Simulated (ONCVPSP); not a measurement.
# Plane-wave convergence, ONCV potential for U (Z = 92)

uranium (U), optimised norm-conserving Vanderbilt (ONCV), made with ONCVPSP 4.0.1 (PBEsol, fully relativistic). Core [Xe] 4f14 5d10, reference 5f3 6s2 6p6 6d1 7s1.75 7p0.25. Waves: 6s+7s: rc 2.70 bohr, ncon 3, nbas 6, qcut 3.6 1/bohr, 2 projectors; 6p+7p: rc 2.55 bohr, ncon 3, nbas 7, qcut 6.5 1/bohr, 2 projectors; 6d: rc 3.00 bohr, ncon 4, nbas 7, qcut 2.8 1/bohr, 2 projectors, debl 2.3 Ha; 5f: rc 1.80 bohr, ncon 4, nbas 9, qcut 10.6 1/bohr, 2 projectors, debl 0.9 Ha. Local part: polynomial inside 1.65 bohr (lpopt 5, dvloc0 1 Ha). Core correction: none.

Open shells are filled in proportion to 2j + 1.

For each optimised wave give the share of its norm inside rc, the residual kinetic energy above qcut (Ha) and the cutoffs (Ha) for errors of 10, 1, 0.1 and 0.01 mHa per electron.

| wave | norm inside rc | residual KE | 10 mHa | 1 mHa | 0.1 mHa | 0.01 mHa |
| --- | --- | --- | --- | --- | --- | --- |
| 6s | 0.985 | 1.6e-05 | 2.3 | 3.2 | 4.2 | 11.2 |
| 7s | 0.142 | 1.1e-04 | 2.1 | 3.0 | 7.1 | 17.9 |
| 6p j=3/2 | 0.855 | 2.2e-08 | 8.6 | 12.2 | 14.8 | 16.8 |
| 7p j=3/2 | 0.031 | 2.7e-09 | 2.4 | 8.8 | 12.4 | 15.1 |
| 6p j=1/2 | 0.935 | 2.2e-08 | 5.0 | 11.5 | 14.5 | 16.7 |
| 7p j=1/2 | 0.041 | 4.2e-09 | 3.2 | 7.3 | 12.5 | 15.3 |
| 6d j=5/2 | 0.489 | 2.1e-03 | 3.1 | 4.4 | 13.9 | 18.3 |
| d projector 2 j=5/2 | 0.186 | 7.6e-02 | 4.8 | 5.9 | 12.2 | 18.6 |
| 6d j=3/2 | 0.549 | 3.8e-03 | 3.4 | 6.0 | 16.0 | 19.3 |
| d projector 2 j=3/2 | 0.192 | 9.9e-02 | 5.0 | 7.9 | 15.8 | 20.5 |
| 5f j=7/2 | 0.727 | 1.2e-07 | 32.5 | 39.0 | 44.4 | 48.6 |
| f projector 2 j=7/2 | 0.122 | 5.7e-08 | 29.9 | 37.5 | 43.6 | 48.3 |
| 5f j=5/2 | 0.751 | 8.4e-08 | 32.8 | 39.3 | 44.6 | 48.8 |
| f projector 2 j=5/2 | 0.117 | 6.2e-08 | 30.1 | 37.6 | 43.8 | 48.5 |

The occupied waves need 39 Ha and 45 Ha for 1 and 0.1 mHa. Note: no bound ghost flagged; GHOST(+) flagged for s at 18.0 eV, p3/2 at 110.1 eV.

Run time: the ONCVPSP run behind this took 8.6 s (wall time) on one thread (processor not recorded). Command: `oncvpspr.x < U.dat > U.out`.
